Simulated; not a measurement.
C2H8Se2Si, SMILES `C[SiH2][Se][Se]C`. Total charge 0; spin multiplicity 1.

```xyz
13

C    -1.0015    2.0174    0.7603
Si   -1.3875    0.2244    0.4387
Se    0.0461   -1.1777    1.5414
Se    1.9339   -0.4954    0.3483
C     1.8111   -1.7174   -1.1617
H    -1.6810    2.6600    0.1936
H    -1.1052    2.2492    1.8219
H     0.0221    2.2402    0.4527
H    -1.3157   -0.0803   -1.0154
H    -2.7416   -0.1384    0.9414
H     1.8797   -2.7453   -0.8132
H     0.8802   -1.5511   -1.6996
H     2.6592   -1.4856   -1.8084
```

Q: List the harmonic frequencies (cm⁻¹, unscaled) at PBE0-D4/def2-TZVP. (An estimate is asked.)

A: the program gave: 60, 68, 88, 150, 163, 173, 181, 297, 379, 476, 605, 641, 686, 736, 881, 886, 911, 918, 933, 1270, 1299, 1441, 1445, 1450, 1464, 2204, 2213, 3051, 3067, 3136, 3150, 3165, 3186.

Q: Is this a minimum?

A: Yes, all 33 modes are real.

Q: Give the ideal-gas thermochemistry at 298.15 K and 1 bar (rigid rotor, harmonic oscillator; point group C1, symmetry number 1).

A: Zero-point energy 243.9 kJ/mol; H(298) − E = 271.3 kJ/mol; entropy 415.6 J/(mol·K), of which translation 176.0, rotation 123.6, vibration 116.0; G(298) − E = 147.4 kJ/mol. Modes under 100 cm⁻¹ are hindered rotations or soft bends, so the harmonic entropy is rough.

Wall times of runs on this molecule (13 atoms): PBE0-D4/def2-TZVP relaxation, 8 s; PBE0-D4/def2-TZVP vibrational analysis, 2 min. They ran on one NVIDIA H100 GPU, with 3 threads (processor not recorded). Some GPUs were shared with other jobs. The program was a development build.
